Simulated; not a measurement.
Results of a calculation; reference values are marked as such.
Te4+, 48 electrons, occupied as [Kr] 4d10 5s2.

Level of theory: Dirac Kohn-Sham, revPBE, spin-unpolarised, spherical densities, point nucleus (a radial shooting solver on a logarithmic mesh with Libxc functionals).

Energy parts (hartree):
part                        energy
total                  -6793.70888
kinetic                 7185.33775
electron-nucleus      -16427.09927
Hartree                 2623.13106
exchange-correlation    -175.07841

Orbitals (lengths in bohr, moments of r in powers of bohr):
\begin{tabular}{lrrrr}
orbital & occ. & eigenvalue (hartree) & <1/r> & <r^4> \\ \hline
1s1/2 & 2 & -1163.203 & 55.59 & 2.871e-06 \\
2s1/2 & 2 & -179.6816 & 12.94 & 0.0004914 \\
2p1/2 & 2 & -168.4316 & 12.92 & 0.0003149 \\
2p3/2 & 4 & -158.3444 & 11.96 & 0.0003752 \\
3s1/2 & 2 & -37.04417 & 4.604 & 0.02139 \\
3p1/2 & 2 & -32.42182 & 4.513 & 0.02052 \\
3p3/2 & 4 & -30.54123 & 4.276 & 0.02351 \\
3d3/2 & 4 & -22.39677 & 4.127 & 0.01945 \\
3d5/2 & 6 & -22.00352 & 4.066 & 0.02030 \\
4s1/2 & 2 & -7.62603 & 1.836 & 0.6422 \\
4p1/2 & 2 & -6.03675 & 1.724 & 0.8135 \\
4p3/2 & 4 & -5.67935 & 1.648 & 0.9342 \\
4d3/2 & 4 & -3.13852 & 1.392 & 1.915 \\
4d5/2 & 6 & -3.08374 & 1.373 & 2.007 \\
5s1/2 & 2 & -1.94966 & 0.7011 & 21.98 \\
5p1/2 & 0 & -1.55234 & 0.6191 & 35.50 \\
5p3/2 & 0 & -1.50178 & 0.5983 & 39.80 \\
6s1/2 & 0 & -0.86310 & 0.3514 & 329.8 \\
\end{tabular}

The highest occupied level is 5s1/2 at -53.053 eV. For comparison, the ionisation energy in NIST's Atomic Spectra Database is 59 eV (measured). In exact Kohn-Sham theory the highest level is minus the ionisation energy, but local and semilocal functionals leave it too shallow, through self-interaction and a potential that decays too fast; potentials with the right tail come closer. The density falls to 0.001 e/bohr^3 at r = 3.25 bohr. Summed over all electrons, <r^2> = 26.59 bohr^2, which gives a Langevin (diamagnetic) susceptibility term of -21.1 x 10^-6 cm^3/mol.

Cost: the run behind this took 0.16 s of wall time on one thread (processor not recorded).
